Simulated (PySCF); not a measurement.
Zero-point energy (kcal/mol) of eight silicon and germanium compounds: PBE-D3(BJ) beside PBE0-D3(BJ), computed with PySCF for isolated molecules in the bases named; differences from unrounded values. The eight are the first of their class met in an unordered collection, after screening for sound electronic states; none was chosen by its value. Each level has its own optimised geometry.

| molecule | basis | PBE0-D3(BJ) |
|---|---|---|
| C3H6O2Si, SMILES C=C1OC([SiH3])O1 | def2-SVP | 51.80 |
| GeH4OSe, SMILES O[Se][GeH3] | def2-SVP | 23.75 |
| Si(Cl)(OH)(NH2)2 (ClH5N2OSi), SMILES N[Si](O)(N)Cl | def2-SVP | 43.49 |
| C₄H₁₀OSi, SMILES C[C@H]1OC[Si@H]1C | def2-SVP | 82.89 |
| Si(F)(Br)(OH)(NH2) (BrFH₃NOSi), SMILES N[Si](Br)(F)O | def2-SVP | 28.45 |
| CH₄Cl₂OSi, SMILES O[Si](Cl)(C)Cl | def2-SVP | 34.59 |
| hexafluorodisilane (F6Si2), SMILES F[Si](F)(F)[Si](F)(F)F | def2-SVP | 12.38 |
| Si(H)(OH)2(SeH) (H₄O₂SeSi), SMILES [SeH][SiH](O)O | def2-SVP | 29.00 |

**Question.** Estimate the PBE-D3(BJ) values and say how PBE-D3(BJ) differs from PBE0-D3(BJ) over the set. (Estimate from the structure and the level; the computed values follow.)

**Answer.** 
```json
[
 {"molecule": "C3H6O2Si, SMILES C=C1OC([SiH3])O1", "PBE-D3(BJ)": "49.72", "difference": "-2.08"},
 {"molecule": "GeH4OSe, SMILES O[Se][GeH3]", "PBE-D3(BJ)": "22.74", "difference": "-1.01"},
 {"molecule": "Si(Cl)(OH)(NH2)2 (ClH5N2OSi), SMILES N[Si](O)(N)Cl", "PBE-D3(BJ)": "42.09", "difference": "-1.40"},
 {"molecule": "C₄H₁₀OSi, SMILES C[C@H]1OC[Si@H]1C", "PBE-D3(BJ)": "80.04", "difference": "-2.86"},
 {"molecule": "Si(F)(Br)(OH)(NH2) (BrFH₃NOSi), SMILES N[Si](Br)(F)O", "PBE-D3(BJ)": "27.49", "difference": "-0.96"},
 {"molecule": "CH₄Cl₂OSi, SMILES O[Si](Cl)(C)Cl", "PBE-D3(BJ)": "33.49", "difference": "-1.10"},
 {"molecule": "hexafluorodisilane (F6Si2), SMILES F[Si](F)(F)[Si](F)(F)F", "PBE-D3(BJ)": "11.85", "difference": "-0.52"},
 {"molecule": "Si(H)(OH)2(SeH) (H₄O₂SeSi), SMILES [SeH][SiH](O)O", "PBE-D3(BJ)": "27.93", "difference": "-1.07"}
]
```
PBE-D3(BJ) lies below PBE0-D3(BJ) in 8 and above it in 0 of the eight; the mean signed difference is -1.38 and the largest -2.86 kcal/mol.
